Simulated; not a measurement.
Nudged elastic band run: BClH4O2

Input file:

```yaml
crystal:
  periodic: [false, false, false]
  atoms:
    - { symbol: B, position_ang: [0.036103, -0.177913, 0.288533] }
    - { symbol: H, position_ang: [-0.355164, -0.983356, 1.102187] }
    - { symbol: Cl, position_ang: [1.78513, -0.45359, -0.260858] }
    - { symbol: O, position_ang: [-0.814026, 0.266449, -0.719781] }
    - { symbol: H, position_ang: [-1.677265, -0.150018, -0.662009] }
    - { symbol: O, position_ang: [0.276518, 1.27276, 1.204599] }
    - { symbol: H, position_ang: [-0.147393, 1.922195, 0.618998] }
    - { symbol: H, position_ang: [1.234597, 1.420972, 1.120231] }
basis:
  gaussian: { orbitals: def2-SVP }
hamiltonian:
  xc: pbe0
neb:
  order_check: false
  images: 9
  f_tol: 0.05
  max_iterations: 60
  initial_path: linear
  final_atoms:
    - { symbol: B, position_ang: [-0.08902826, 0.47295881, -0.60559714] }
    - { symbol: H, position_ang: [0.47938174, 0.03925575, 3.55707752] }
    - { symbol: Cl, position_ang: [1.30738626, -0.02639843, -1.61539207] }
    - { symbol: O, position_ang: [-1.33502341, 0.07014032, -0.91626877] }
    - { symbol: H, position_ang: [-1.36731398, -0.48831524, -1.69843665] }
    - { symbol: O, position_ang: [0.09925238, 1.25908899, 0.47428872] }
    - { symbol: H, position_ang: [1.02044754, 1.49848717, 0.61076726] }
    - { symbol: H, position_ang: [0.22339773, 0.29228163, 2.88546113] }
```

Command:

```bash
$ dft run input.yaml --threads 1 --pin off --max-ram 2048MiB --backend cpu --events-out ev --progress --plain --runs-dir out
```

Output, in part (warnings, iteration lines, the closing report on the highest movable image, with atoms numbered from 0):

```
NEB end point (image 0): max|allowed force component| = 1.005e-2 eV/Å (the criterion of neb.relax_end_points is 1.000e-2)
NEB end point (image 10): max|allowed force component| = 2.597e-2 eV/Å (the criterion of neb.relax_end_points is 1.000e-2)
NEB iter   1: max|band force component| = 9.735e1 eV/Å  barrier→ = 19.8948 eV  barrier← = 20.8064 eV  Δτ_max = 0.2000 Å  (280 SCF iters)
NEB iter   2: max|band force component| = 1.135e1 eV/Å  barrier→ = 4.5695 eV  barrier← = 5.4811 eV  Δτ_max = 0.2000 Å  (296 SCF iters)
NEB iter   3: max|band force component| = 7.557e0 eV/Å  barrier→ = 3.5423 eV  barrier← = 4.4538 eV  Δτ_max = 0.2000 Å  (269 SCF iters)
NEB iter   4: max|band force component| = 9.248e0 eV/Å  barrier→ = 2.4384 eV  barrier← = 3.3500 eV  Δτ_max = 0.1015 Å  (275 SCF iters)
NEB iter   5: max|band force component| = 2.072e0 eV/Å  barrier→ = 2.0228 eV  barrier← = 2.9343 eV  Δτ_max = 0.2000 Å  (263 SCF iters)
NEB iter   6: max|band force component| = 2.496e0 eV/Å  barrier→ = 1.5333 eV  barrier← = 2.4449 eV  Δτ_max = 0.1019 Å  (259 SCF iters)
NEB iter   7: max|band force component| = 2.171e0 eV/Å  barrier→ = 1.3398 eV  barrier← = 2.2514 eV  Δτ_max = 0.0994 Å  (262 SCF iters)
NEB iter   8: max|band force component| = 9.388e-1 eV/Å  barrier→ = 1.1896 eV  barrier← = 2.1012 eV  Δτ_max = 0.2000 Å  (257 SCF iters)
NEB iter   9: max|band force component| = 1.814e0 eV/Å  barrier→ = 0.9786 eV  barrier← = 1.8902 eV  Δτ_max = 0.1000 Å  (252 SCF iters)
NEB iter  10: max|band force component| = 1.007e0 eV/Å  barrier→ = 0.8882 eV  barrier← = 1.7997 eV  Δτ_max = 0.1983 Å  (257 SCF iters)
NEB iter  11: max|band force component| = 1.249e0 eV/Å  barrier→ = 0.6018 eV  barrier← = 1.5134 eV  Δτ_max = 0.0894 Å  (261 SCF iters)
NEB iter  12: max|band force component| = 1.855e0 eV/Å  barrier→ = 0.7992 eV  barrier← = 1.7108 eV  CI = image 5  Δτ_max = 0.1001 Å  (254 SCF iters)
NEB iter  13: max|band force component| = 1.450e0 eV/Å  barrier→ = 1.0689 eV  barrier← = 1.9805 eV  CI = image 5  Δτ_max = 0.1020 Å  (260 SCF iters)
NEB iter  14: max|band force component| = 2.414e0 eV/Å  barrier→ = 1.2478 eV  barrier← = 2.1594 eV  CI = image 5  Δτ_max = 0.0502 Å  (252 SCF iters)
NEB iter  15: max|band force component| = 5.465e-1 eV/Å  barrier→ = 1.1145 eV  barrier← = 2.0260 eV  CI = image 5  Δτ_max = 0.0997 Å  (243 SCF iters)
NEB iter  16: max|band force component| = 2.856e-1 eV/Å  barrier→ = 1.0894 eV  barrier← = 2.0010 eV  CI = image 5  Δτ_max = 0.0999 Å  (240 SCF iters)
NEB iter  17: max|band force component| = 2.178e-1 eV/Å  barrier→ = 1.0838 eV  barrier← = 1.9953 eV  CI = image 5  Δτ_max = 0.1001 Å  (240 SCF iters)
NEB iter  18: max|band force component| = 1.956e-1 eV/Å  barrier→ = 1.0809 eV  barrier← = 1.9925 eV  CI = image 5  Δτ_max = 0.1008 Å  (235 SCF iters)
NEB iter  19: max|band force component| = 2.695e-1 eV/Å  barrier→ = 1.0767 eV  barrier← = 1.9883 eV  CI = image 5  Δτ_max = 0.0502 Å  (236 SCF iters)
NEB iter  20: max|band force component| = 1.208e-1 eV/Å  barrier→ = 1.0720 eV  barrier← = 1.9836 eV  CI = image 5  Δτ_max = 0.1004 Å  (231 SCF iters)
NEB iter  21: max|band force component| = 1.053e-1 eV/Å  barrier→ = 1.0689 eV  barrier← = 1.9805 eV  CI = image 5  Δτ_max = 0.1004 Å  (231 SCF iters)
NEB iter  22: max|band force component| = 1.192e-1 eV/Å  barrier→ = 1.0669 eV  barrier← = 1.9784 eV  CI = image 5  Δτ_max = 0.0502 Å  (239 SCF iters)
NEB iter  23: max|band force component| = 7.689e-2 eV/Å  barrier→ = 1.0660 eV  barrier← = 1.9776 eV  CI = image 5  Δτ_max = 0.0501 Å  (234 SCF iters)
NEB iter  24: max|band force component| = 5.113e-2 eV/Å  barrier→ = 1.0658 eV  barrier← = 1.9774 eV  CI = image 5  Δτ_max = 0.0501 Å  (224 SCF iters)
NEB iter  25: max|band force component| = 2.232e-1 eV/Å  barrier→ = 1.0657 eV  barrier← = 1.9773 eV  CI = image 5  Δτ_max = 0.0250 Å  (219 SCF iters)
NEB iter  26: max|band force component| = 6.725e-2 eV/Å  barrier→ = 1.0657 eV  barrier← = 1.9773 eV  CI = image 5  Δτ_max = 0.0491 Å  (217 SCF iters)
NEB iter  27: max|band force component| = 8.669e-2 eV/Å  barrier→ = 1.0657 eV  barrier← = 1.9773 eV  CI = image 5  Δτ_max = 0.0192 Å  (217 SCF iters)
NEB iter  28: max|band force component| = 3.673e-2 eV/Å  barrier→ = 1.0657 eV  barrier← = 1.9773 eV  CI = image 5  Δτ_max = 0.0000 Å  (418 SCF iters)
Total energy: -17342.62060747 eV, -637.3295520740 hartree
Atom 0 at    -0.014996     0.229731     0.191468 Å, force     0.000238     0.000389     0.000922 eV/Å
Atom 1 at     0.156320    -0.507718     1.355713 Å, force    -0.000090     0.000430    -0.000171 eV/Å
Atom 2 at     1.470600    -0.104231    -0.811322 Å, force    -0.000149    -0.000164    -0.000014 eV/Å
Atom 3 at    -1.258465     0.064734    -0.352778 Å, force    -0.000491    -0.000388     0.000066 eV/Å
Atom 4 at    -1.282420    -0.612547    -1.033615 Å, force     0.000550     0.000373     0.000049 eV/Å
Atom 5 at     0.090084     1.559628     0.963190 Å, force     0.000416     0.000265    -0.000337 eV/Å
Atom 6 at     0.946151     1.969095     0.774449 Å, force    -0.000335     0.000024    -0.000110 eV/Å
Atom 7 at     0.231225     0.518807     1.604795 Å, force    -0.000140    -0.000930    -0.000405 eV/Å
Dipole moment:     0.168435     0.023403     0.152434 e Å
```

The forces met the threshold. Neighbouring images differ by up to 1.6 eV, so the band resolves the path poorly. Another band between the same ends (9 images) ends at a top of the same energy, where a vibrational analysis finds 1 clearly imaginary mode. The orbitals stay closed-shell, which can raise the energy where a bond breaks towards radicals; this wasn't checked here.

Final band (atoms are numbered from 1 in the order of the input):

```tsv
image	path coordinate (Å)	energy (kcal/mol)	B1–H2 (Å)	O6–H8 (Å)	H2–H8 (Å)
0	0.00	0.0	1.21	0.97	2.88
1	0.86	1.2	1.21	0.97	2.83
2	1.71	1.2	1.21	0.97	2.63
3	2.57	1.2	1.21	0.97	2.37
4	3.43	4.0	1.22	0.97	1.91
5	4.28	24.6	1.39	1.23	1.06
6	5.05	-11.2	2.09	1.96	0.77
7	5.82	-19.9	2.82	2.54	0.76
8	6.59	-20.7	3.42	2.66	0.76
9	7.37	-20.9	3.86	2.61	0.76
10	8.14	-21.0	4.22	2.60	0.76
```

Run time: 11 min on 1 thread of Arm Neoverse V1, with other jobs on the host, peak memory 0.16 GiB.
